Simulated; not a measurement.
A nudged elastic band was laid between two geometries of C$_{2}$H$_{5}$BSi (9 atoms, charge 0, multiplicity 1).

The calculation used RHF/def2-SVP.

```json
{
 "movable images": "7",
 "climbing image": "yes",
 "spring": "5.0 eV/Å²",
 "optimiser": "quadratic models (default)",
 "start path": "IDPP",
 "force threshold": "0.03 eV/Å",
 "iteration limit": "60",
 "end points": "relaxed"
}
```

Image 0:

```xyz
9
Properties=species:S:1:pos:R:3
C 0.253 2.537 -0.266
C 0.525 1.392 -0.024
B 0.837 -0.074 0.275
Si -0.609 -1.501 0.014
H 0.017 3.555 -0.480
H 1.939 -0.346 0.658
H -1.043 -1.519 -1.408
H -0.130 -2.859 0.372
H -1.789 -1.184 0.859
```

Image 8:

```xyz
9
Properties=species:S:1:pos:R:3
C 0.591 2.178 1.219
C 0.623 1.287 0.413
B 0.636 0.139 -0.595
Si -0.704 -1.400 -0.415
H 0.567 2.971 1.931
H 1.445 0.178 -1.479
H -0.520 -2.430 -1.468
H -0.548 -2.053 0.911
H -2.089 -0.871 -0.516
```

(1) Which bonds break or form, and what moves?

(2) Give the energies along the band, and the barrier.

## Answers

(1) No bond is made or broken. The dihedral C2–B3–Si4–H8 goes from -179 to -58°. The two ends are copies of one structure, up to a mirror image or an exchange of like atoms.

(2) It converged. The highest image is number 0 of 0 to 8, 0.0 kcal/mol above the ends, which have the same energy within 2 meV. The highest image is an end point: on this band no image between the ends rises above it. Inner images lie up to 0.006 eV below the lower end, so the ends aren't the lowest states on this path.

```tsv
image	path coordinate (Å)	energy (kcal/mol)	dihedral C2–B3–Si4–H8 (°)
0	0.00	0.0	-179
1	0.50	0.0	-165
2	1.00	-0.1	-151
3	1.50	-0.1	-135
4	2.00	-0.1	-120
5	2.50	-0.1	-104
6	2.99	-0.1	-88
7	3.49	0.0	-73
8	3.97	0.0	-58
```

Run time: 83 s on 1 thread of Intel(R) Xeon(R) Processor @ 2.70GHz (shared host), peak memory 0.16 GiB.
